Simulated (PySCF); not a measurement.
C₃H₉ClOSi.
SMILES: `CC(C)O[SiH2]Cl`

Level of theory: TDDFT PBE0/def2-SVPD, vertical, gas phase, core orbitals frozen in the response (PySCF 2.14.0, density-fitted response routines). The structure is a single GFN2-xTB conformer in the gas phase; no vibrational or solvent corrections. Torsions of this conformer, `[CH3:1][CH:2]([CH3:3])[O:4][SiH2:5][Cl:6]`: C1–C2–O4–Si5 -141°, C2–O4–Si5–Cl6 180°.

Computed states:

```tsv
state	E (eV)	f
S1	7.00	0.0011
S2	7.63	0.0010
S3	7.74	0.031
S4	7.87	0.014
S5	8.02	0.018
S6	8.28	0.018
```

Broadening: Gaussians 0.3 eV wide at half height, area fixed by f = 4.319×10⁻⁹ ∫ε dν̃. The width is an assumption, not a result. The curve ends short of the highest state used, and states not computed would add to its high-energy end.

Task: What does the envelope look like, and where are its maxima?

Result: 
(λ (nm), ε (L mol⁻¹ cm⁻¹)): (161.5, 3007), (162.7, 2114), (164.0, 1207), (165.2, 611), (166.4, 265), (167.6, 100), (168.8, 35), (170.0, 16), (171.2, 18), (172.4, 31), (173.6, 51), (174.8, 73), (176.1, 92), (177.3, 97), (178.5, 89), (179.7, 72), (180.9, 51), (182.1, 32), (183.3, 18), (184.5, 9), (185.7, 4), (186.9, 2), (188.2, 1), (189.4, 0)

Maxima: 177 nm (7.00 eV), ε about 97, made up of S1 (100%) (ε in L mol⁻¹ cm⁻¹; maxima over ε = 5, shares over 10%). At its high-energy end, 7.68 eV, the curve is still rising (ε about 3000, from S3 and S4).

Task: Coming from long wavelengths, where does ε first pass 100 L mol⁻¹ cm⁻¹?

Result: At about 168 nm (7.40 eV), 0.40 eV above S1.

Task: What would ε be at 7.00 eV, the highest of these maxima, with half the width (0.15 eV)?

Result: About 194 L mol⁻¹ cm⁻¹ against 97.1, a factor of about 2.00; a lone state at its own centre would give exactly 2.

Cost: about 50 s of CPU time on one thread (with the writing of density and orbital grids); the machine was shared, so the figure is rough.
